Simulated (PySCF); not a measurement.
## Orbital picture of SbAt

M06-L at R = 2.806 Å; Sb cc-pVDZ-PP with ECP28, At cc-pVDZ-PP with ECP60; scalar-relativistic core potentials (PySCF 2.14). State: ³Σ⁻ (triplet), unpaired electrons π ↑↑. Only the outer orbitals are listed, counted within each symmetry, core potentials removing the inner ones.

```tsv
spin	orbital	occ.	ε (eV)	on Sb (%)	main shells (%)
α	7σ	1	-19.46	5	95 At s
α	8σ	1	-13.76	91	91 Sb s
α	9σ	1	-7.78	40	59 At p, 34 Sb p
α	5π	1	-6.80	27	73 At p, 26 Sb p
α	5π	1	-6.80	27	73 At p, 26 Sb p
α	6π	1	-4.98	74	74 Sb p, 26 At p
α	6π	1	-4.98	74	74 Sb p, 26 At p
α	10σ	0	-2.61	66	64 Sb p, 33 At p
α	11σ	0	5.16	86	63 Sb s, 15 Sb d, 10 At d
α	12σ	0	6.35	68	28 Sb p, 22 Sb s, 18 Sb d
β	7σ	1	-19.35	4	96 At s
β	8σ	1	-12.55	88	87 Sb s, 9 At p
β	9σ	1	-7.46	40	60 At p, 30 Sb p, 9 Sb s
β	5π	1	-6.46	11	89 At p, 10 Sb p
β	5π	1	-6.46	11	89 At p, 10 Sb p
β	6π	0	-3.73	89	89 Sb p, 10 At p
β	6π	0	-3.73	89	89 Sb p, 10 At p
β	10σ	0	-2.18	69	67 Sb p, 29 At p
```

Q: Which are the highest filled and the lowest empty level, where do they sit, and how wide is the gap?

A: Highest filled α 6π at -4.98 eV (in %: 74 Sb p, 26 At p); lowest empty β 6π at -3.73 eV (in %: 89 Sb p, 10 At p); the gap at M06-L is 1.25 eV. Both belong to one degenerate shell, split only by its one-sided filling, so this is no excitation gap.

* bond order (Mayer): 1.31
* ⟨S²⟩: 2.004
* charge on Sb (Mulliken, basis-dependent): 0.10
* charge on Sb (Löwdin, basis-dependent): 0.04
* dipole moment (positive dipole means Sb(−)At(+)): -0.72 D

These are scalar-relativistic numbers at best; spin–orbit coupling would shift them, the dissociation energy most. The state was picked by a PBE0 search and need not be the measured ground state.
